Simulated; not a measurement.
Values are calculated unless marked as measured or tabulated.
All-electron atom: the lutetium ion Lu+ in [Xe] 4f14 6s2.

Code: a radial shooting solver on a logarithmic mesh with Libxc functionals. Model: scalar-relativistic Kohn-Sham, r2SCAN, spin-polarised, spherical densities, finite nucleus; meta-GGA in the generalised Kohn-Sham scheme; Fermi nuclear charge, rms radius 5.37 fm.

Energy parts (eV):
part                      energy
total                 -396274.07
kinetic                432906.34
electron-nucleus      -975844.50
Hartree                154838.01
exchange-correlation    -8173.92

Orbitals (lengths in bohr, moments of r in powers of bohr; <r^-3> diverges for s and p1/2):
orbital,occ.,eigenvalue (eV),<1/r>,<r^-3>,<r^2>
1s,2,-63321.70,82.19,-,0.0005123
2s,2,-10810.93,19.20,-,0.007918
2p,6,-9509.360,17.56,16860,0.006496
3s,2,-2466.134,7.107,-,0.05156
3p,6,-2073.617,6.597,3711,0.05218
3d,10,-1601.709,6.235,483.2,0.04346
4s,2,-503.2443,2.994,-,0.2581
4p,6,-373.8981,2.731,839.6,0.2934
4d,10,-204.3314,2.417,92.69,0.3484
4f,14,-18.6710,1.831,13.90,0.6839
5s,2,-71.7476,1.132,-,1.542
5p,6,-41.5438,0.9448,107.4,2.165
6s,2,-11.1268,0.3787,-,12.22

The highest occupied level is 6s at -11.127 eV. The density falls to 0.001 e/bohr^3 at r = 4.66 bohr. Summed over all electrons, <r^2> = 56.76 bohr^2, which gives a Langevin (diamagnetic) susceptibility term of -45 x 10^-6 cm^3/mol.

Timing: the calculation behind this took 0.27 s of wall time on one thread (processor not recorded).
